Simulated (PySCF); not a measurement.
## How methods differ on the ionisation energy of Ra⁷³⁺

Ra⁷³⁺ [Ne] 3s2 3p3 (4S) → Ra⁷⁴⁺ [Ne] 3s2 3p2 (3P), as a difference of total energies. Calculation: PySCF 2.14, in an even-tempered Gaussian basis (17 s from 25 bohr⁻², ratio 2.5; 12 p from 32 bohr⁻², ratio 2.5; 4 d from 120 bohr⁻², ratio 2.7; 4 f from 180 bohr⁻², ratio 2.7); scalar relativity by spin-free X2C-1e. Correlated levels: outer shells: 1s2 frozen; virtual orbitals above 40 to 60 times the deepest correlated orbital energy dropped. The calculations carry no spin-orbit coupling.

```
                method  ionisation energy (eV)
                   UHF                  9473.7
                   LDA                  9472.3
                   PBE                  9474.0
                  PBE0                  9474.3
                r2SCAN                  9476.0
                M06-2X                  9475.2
                 M06-L                  9474.8
    MP2 (outer shells)                  9474.5
SCS-MP2 (outer shells)                  9474.2
```

Spin-orbit coupling is strong in these open shells (close to jj coupling). The scalar numbers leave it out and a first-order estimate fails, so it can dominate the gap to the real levels.

The ground level that NIST lists for one species does not belong to the high-spin term computed here, so part of any gap is the choice of state.

Breit and QED terms and the two-electron picture change are absent.

For comparison: 9200 ± 90 eV (theoretical estimate listed by NIST; NIST Atomic Spectra Database, ionization energies).
